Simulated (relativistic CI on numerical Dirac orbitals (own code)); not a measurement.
## Ions with 61 electrons, Tl²⁰⁺ to Fm³⁹⁺

Method of calculation: Dirac-Coulomb-Breit CI, separate exchange-only KLI orbitals for each configuration, model QED (radiative potential, 1s self-energy scaled to tabulated hydrogen-like ionisation energies), unscaled Slater integrals (own radial code, finite nucleus).

CI space (outside the closed core [Kr] 4d10): 4f¹³5s², 4f¹⁴5s, 4f⁷5s²5p⁶, 4f¹²5s²5p, 4f¹³5s5p, 4f¹²5s5p², 4f¹³5p², 4f¹²5p³. Double excitations out of closed p, d and f shells are left out; levels of such configurations are missing from the list, as are those of other unlisted configurations, and high levels can miss mixing partners.

Energies above each ion's lowest level, in eV. Levels are followed by their leading LS label, which can pass from one level to another where the coupling changes.

```tsv
Ion	4f¹⁴5s ²S1/2	4f¹³5s² ²F°7/2	4f¹³5s² ²F°5/2	4f¹³5s5p ⁴D7/2	4f¹³5s5p ²G7/2
Tl²⁰⁺	0	29.021	33.618	69.189	72.48
Pb²¹⁺	?	?	?	?	?
Bi²²⁺	0	48.218	53.741	91.879	95.507
At²⁴⁺	0	68.847	75.415	116.07	120.03
Rn²⁵⁺	0	79.661	86.8	128.67	132.81
Fr²⁶⁺	0	90.763	98.506	141.6	145.9
Ra²⁷⁺	0	102.15	110.53	154.82	159.28
Ac²⁸⁺	0	113.78	122.84	168.31	172.95
Th²⁹⁺	0	125.67	135.44	182.07	186.87
Pa³⁰⁺	0	137.75	148.27	196.06	201.02
Cm³⁵⁺	0	200.72	215.62	268.77	274.57
Bk³⁶⁺	0	213.64	229.54	283.7	289.66
Cf³⁷⁺	0	226.62	243.58	298.7	304.83
Es³⁸⁺	0	239.62	257.68	313.74	320.04
Fm³⁹⁺	0	252.62	271.84	328.8	335.26
```

(1) Fill in the row of Pb²¹⁺.

The lowest level keeps the configuration 4f¹⁴5s and J = 1/2 throughout.

Between Z = 97 and 100 the energy of 4f¹³5s² ²F°7/2 follows a local power law Z^5.5. For orientation: electrostatic splittings inside a shell grow about linearly with the screened charge, excitations that change n as its square, and fine structure as its fourth power; written in Z itself the exponents are larger, since the screened charge grows faster in proportion.

For Tl²⁰⁺ NIST ASD gives another ground level, 4f13 5s2 2F°7/2.

For Bi²²⁺ NIST ASD gives another ground level, 4f13 5s2 2F°7/2.

## Answers

(1) 4f¹⁴5s ²S1/2 0, 4f¹³5s² ²F°7/2 38.43, 4f¹³5s² ²F°5/2 43.476, 4f¹³5s5p ⁴D7/2 80.337, 4f¹³5s5p ²G7/2 83.796 (eV).

Time and hardware: 15 timed runs behind this took 0.48 to 0.62 s of wall time each (median 0.5 s), on one thread of Intel Xeon 6975P-C (Granite Rapids). The hosts were shared, so the times are rough.
